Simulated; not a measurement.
# Ligand exchange: Ge(CH3)F3 + C3H6F2 → GeF4 + C4H9F

Species: Ge(CH3)F3, singlet; C3H6F2 `CC(F)CF`, singlet; GeF4 (tetrafluorogermane) `[F][Ge]([F])([F])[F]`, singlet; C4H9F `CC(C)CF`, singlet. The partners trade CH3 for F: Ge–CH3 and C–F bonds give way to Ge–F and C–CH3.

Shapes, held fixed at every level: PBE0-D4/def2-TZVP. Flexible molecules stand in one conformer, not always the lowest. Programs: an electronic-structure code. The zero-point and thermal change to 298 K, harmonic and unscaled (PBE0-D4/def2-TZVP), is +2.9 kJ/mol.

```json
{"level": "PBE-D4/def2-TZVPP", "kind": "GGA", "ΔH(298 K) (kJ/mol)": "-48.6", "less CCSD(T)/def2-TZVPP": "+18.7", "core time (sum over the molecules)": "23 s"}
{"level": "PBE0-D4/def2-TZVPP", "kind": "global hybrid", "ΔH(298 K) (kJ/mol)": "-52.7", "less CCSD(T)/def2-TZVPP": "+14.6", "core time (sum over the molecules)": "25 s"}
{"level": "wB97X-V/def2-TZVPP", "kind": "range-separated hybrid", "ΔH(298 K) (kJ/mol)": "-55.8", "less CCSD(T)/def2-TZVPP": "+11.5", "core time (sum over the molecules)": "61 s"}
{"level": "MP2/def2-SVP", "kind": "perturbation theory", "ΔH(298 K) (kJ/mol)": "-86.3", "less CCSD(T)/def2-TZVPP": "-19.0", "core time (sum over the molecules)": "–"}
{"level": "MP2/def2-TZVPP", "kind": "perturbation theory", "ΔH(298 K) (kJ/mol)": "-75.9", "less CCSD(T)/def2-TZVPP": "-8.6", "core time (sum over the molecules)": "–"}
{"level": "CCSD(T)/def2-SVP", "kind": "coupled cluster or CI", "ΔH(298 K) (kJ/mol)": "-76.3", "less CCSD(T)/def2-TZVPP": "-9.0", "core time (sum over the molecules)": "52 s"}
{"level": "CCSD(T)/def2-TZVPP", "kind": "coupled cluster or CI", "ΔH(298 K) (kJ/mol)": "-67.3", "less CCSD(T)/def2-TZVPP": "0.0", "core time (sum over the molecules)": "19 min"}
```

The highest level, CCSD(T)/def2-TZVPP, gives ΔH(298 K) = -67.3 kJ/mol; the levels span -86.3 to -48.6. The column of differences is taken from that level and isn't an error. No measured value is set beside it here. Relativity is left out for Ge unless named. Correlated rows may include outer-core shells of Ge, which these sets cover unevenly. Core time is wall time times threads, on shared x86 and Arm servers, and rough.

Wall-clock times with 5 to 14 atoms in the input: PBE-D4/def2-TZVPP single point (4 runs), 0.7 to 3 s each; PBE0-D4/def2-TZVPP single point (4 runs), 0.8 to 3.1 s each; CCSD(T)/def2-SVP single point (4 runs), 1.1 to 8.5 s each; wB97X-V/def2-TZVPP single point (4 runs), 1.8 to 8 s each; PBE0-D4/def2-TZVP vibrational analysis (4 runs), 7 s to 3.3 min each; CCSD(T)/def2-TZVPP single point (4 runs), 6 s to 4.7 min each. They ran on 4 threads of various AMD EPYC, Arm Neoverse and Intel Xeon processors (where recorded). The times give a sense of scale, and aren't a controlled comparison. Some hosts were shared, so the times are rough. The program was a development build.
